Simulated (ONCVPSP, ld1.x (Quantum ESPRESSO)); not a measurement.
## Pseudopotentials across the periodic table

Generated with ld1.x 7.5 (TM, RRKJ, ultrasoft, PAW), atompaw 4.2 or ONCVPSP 4.0.1. The cutoff is in Ry: for ld1.x and atompaw files where the sum of valence levels is converged to 10 mRy in a Bessel basis, for ONCV files where the hardest occupied wave has 1 mHa per electron of residual kinetic energy. The error is the largest all-electron minus pseudo excitation energy over each file’s own test configurations (ionisations up to +4, promotions, holes and added fractions of an electron), all of which were solved. The labels leave out finer settings (local radius, basis sizes, second energies), which also bear on the numbers. Spin-polarised tests are not counted. The rows are a selection from randomly drawn settings: files with unsolved tests, undetermined cutoffs or missed reference levels are left out.

A true bound ghost makes a file unfit for plane-wave use even where its test errors are small: the radial tests pick states by their node count and pass the ghost by.

| element | potential | cutoff (Ry) | largest error (meV) | bound ghosts |
| --- | --- | --- | --- | --- |
| Cl | ONCV, PBE, non-relativistic, rc 1.35/1.25 (sp), local smoothed, core correction no, reference 3s2 3p5, qcut 4/5.2, projectors 1/2 | 108 | +648 | s |
| Cu | ONCV, PBEsol, scalar-relativistic, rc 0.80/1.05/1.10 (spd), local smoothed, core correction yes, reference 3s2 3p6 3d9, qcut 9.2/10.5/11.2, projectors 2/2/2 | 346 | +20 | none |
| Nb | ONCV, PBE, scalar-relativistic, rc 1.75/2.15/2.20/1.90 (spdf), local smoothed, core correction no, reference 4s2 4p6 4d3, qcut 8/7.5/8.5/5.5, projectors 1/1/2/1 | 41 | +263 | none |
| W | ultrasoft, revPBE, scalar-relativistic, rc 2.85/3.65/1.65 (spd), local smoothed, core correction no, reference 5d4 6s0 6p0 | 35 | +227 | none |
| W | TM, PBE, scalar-relativistic, rc 2.85/3.15/2.65 (spd), local s, core correction yes, reference 5d4 6s2 6p0 | 25 | -206 | none |
| Pb | TM, PBE, scalar-relativistic, rc 1.75/2.20/1.25 (spd), local s, core correction yes, reference 5d10 6s2 6p2 | 90 | -181 | none |
| Pu | ONCV, LDA (Perdew-Wang 92), scalar-relativistic, rc 1.90/3.05/2.80/1.65 (spdf), local smoothed, core correction yes, reference 5f6 6s2 6p6 7s1 7p1, qcut 5.5/4.3/3.2/9.9, projectors 2/2/2/3 | 80 | -11 | none |

Fill in the row for Te: ONCV, PBE, scalar-relativistic, rc 1.25/1.35/0.95 (spd), local smoothed, core correction yes, reference 4s2 4p6 4d10 5s2 5p2, qcut 8.4/11.4/11.6, projectors 2/2/2.

cutoff 107 Ry, largest error -6.7 meV, bound ghosts: none.

Fill in the row for V: ONCV, LDA (Perdew-Wang 92), scalar-relativistic, rc 2.95/2.40/2.20 (spd), local smoothed, core correction yes, reference 3d3 4s2, qcut 2.6/3.3/7.6, projectors 3/3/2.

cutoff 42 Ry, largest error -136 meV, bound ghosts: p.

Cost: 9 timed runs behind this took 1.4 to 12 s of wall time each (median 4.3 s), on one thread (processor not recorded).
